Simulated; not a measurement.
Polarisabilities and homonuclear dispersion coefficients (atomic units). Code: a radial shooting solver on a logarithmic mesh with Libxc functionals. Model: scalar-relativistic Kohn-Sham, LDA (Slater exchange, VWN5 correlation), spin-polarised, spherical densities, finite nucleus; open shells are filled with parallel spins first (spin-orbit coupling, left out, can overturn this in heavy ions); Fermi nuclear charge, rms radius of each element as measured or else 0.836 A^(1/3) + 0.57 fm. Response by self-consistent Sternheimer equations with the Hartree and adiabatic LDA kernel, the relativistic mass of each level held fixed and spin-orbit coupling left out. For heavy and open-shell atoms this level of theory can miss by tens of per cent. "Uncoupled" leaves out the induced potential. Quadrupole and octupole values are given only where no p, d or f shell is open.

| species | configuration | alpha1 (bohr^3) | alpha1, uncoupled | C6 | recommended alpha1 |
|---|---|---|---|---|---|
| Pa | [Rn] 5f2 6d1 7s2 | 153.6 | 379.9 | 2625 | 154 +/- 20 |
| Ru+ | [Kr] 4d7 | 16.59 | 25.51 | 106.2 | - |
| Dy+ | [Xe] 4f10 6s1 | 63.07 | 100.9 | 512.3 | - |
| Sb+ | [Kr] 4d10 5s2 5p2 | 24.64 | 40.18 | 201.8 | - |
| Po+ | [Hg] 6p3 | 25.74 | 40.51 | - | - |
| N+ | [He] 2s2 2p2 | 3.883 | 5.553 | 8.399 | - |

Recommended values: Schwerdtfeger and Nagle, table of static dipole polarisabilities (2023 update), measured or computed.

Time and hardware: 6 timed runs behind this took 0.48 to 10 s of wall time each (median 3 s), on one thread (processor not recorded).
